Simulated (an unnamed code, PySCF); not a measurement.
System: SbBr, charge 0, multiplicity 3. 
Coordinates optimised at B3LYP-D3(BJ)/def2-TZVP (unnamed code):
SMILES: [Sb][Br]
```xyz
2

Sb     0.0000     0.0000    -1.0242
Br     0.0000     0.0000     1.4924
```
Charge 0, spin multiplicity 3.

Total electronic energies in hartree. Conventions: valence correlation only, UHF/UKS for unpaired electrons, spin-orbit terms neglected. The frozen core is the preceding noble-gas configuration, with the filled d and f shells of earlier blocks. In def2 rows, elements after Kr have scalar-relativistic effective core potentials. CBS(X,Y): correlation extrapolated as X^-3; Hartree-Fock from the larger set. [CCSD(T)-MP2]/basis is that difference in the basis named.

| level | program | energy (Eh) |
|---|---|---|
| HF/def2-SVPD | unnamed code | ? |
| HF/def2-TZVPPD | unnamed code | ? |
| PBE-D4/def2-TZVPD | unnamed code + dftd4 | -2814.04181 |
| revPBE-D4/def2-TZVPD | unnamed code + dftd4 | ? |
| r2SCAN/def2-TZVPD | unnamed code | -2814.51037 |
| r2SCAN-D4/def2-TZVPD | unnamed code + dftd4 | -2814.51069 |
| BHLYP-D3(BJ)/def2-TZVPD | unnamed code + dftd3 | -2814.36226 |
| PW6B95/def2-TZVPD | PySCF | -2815.70540 |
| wB97M-V/def2-TZVPD | unnamed code | -2814.24887 |
| RPA@PBE/def2-QZVPP | unnamed code | -2812.21365 |
| MP2/def2-SVP | unnamed code | -2811.57848 |
| SCS-MP2/def2-SVPD | unnamed code | -2811.58561 |
| SCS-MP2/def2-TZVPPD | unnamed code | -2811.96034 |
| RI-MP2/CBS(def2-TZVPP,def2-QZVPP)+[CCSD(T)-MP2]/def2-TZVPP | unnamed code | -2812.0955 |
| CCSD(T)/CBS(def2-TZVPPD,def2-QZVPPD) | unnamed code | -2812.0956 |

Problem. What belongs in the gaps?

Solution. 
- HF/def2-SVPD, energy (Eh): -2811.40905
- HF/def2-TZVPPD, energy (Eh): -2811.72968
- revPBE-D4/def2-TZVPD, energy (Eh): -2814.26180
